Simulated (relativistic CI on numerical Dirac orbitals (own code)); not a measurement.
# U24+: what numerical and physical settings do to a radial Dirac CI calculation

Reference input:

```
atom U  Z=92  charge=24  electrons=68
nucleus A=238  rms_radius_fm=5.8571
hamiltonian dirac-coulomb  breit=on  qed=on  c_scale=1
orbitals kli  potential=per-configuration
slater_scale 1
correlation none
mixing on
grid step=0.0125 r_max=8
scf mixing=0.4 start=green max_iterations=150 tolerance=2e-08 node_fill=0.05
configurations
  [Xe] 4f14
end
```

Computed lowest total energy -27772.34869 Ha, 12 SCF steps. Runs with settings changed; * marks those that are bad on purpose (the QED terms keep the true α when c is scaled):

| Changed | Outcome | Lowest level | ΔE (Ha) | First excitation (cm⁻¹) | SCF steps | Message |
| --- | --- | --- | --- | --- | --- | --- |
| Slater scale 0.6 | converged | 5p⁶ ¹S0 | 0 |  | 12 |  |
| start potential thomas-fermi | converged | 5p⁶ ¹S0 | 3.27e-10 |  | 12 |  |
| speed of light × 10 | converged | 5p⁶ ¹S0 | 2320 |  | 12 |  |
| SCF mixing 0.2, Breit term off | converged | 5p⁶ ¹S0 | -37.5 |  | 13 |  |
| SCF tolerance 0.3 * | converged | 5p⁶ ¹S0 | 0.0124 |  | 5 |  |
| iteration limit 1 * | not converged |  |  |  | 1 | SCF of 1s2 2s2 2p6 3s2 3p6 3d10 4s2 4p6 4d10 4f14 5s2 5p6 did not converge |
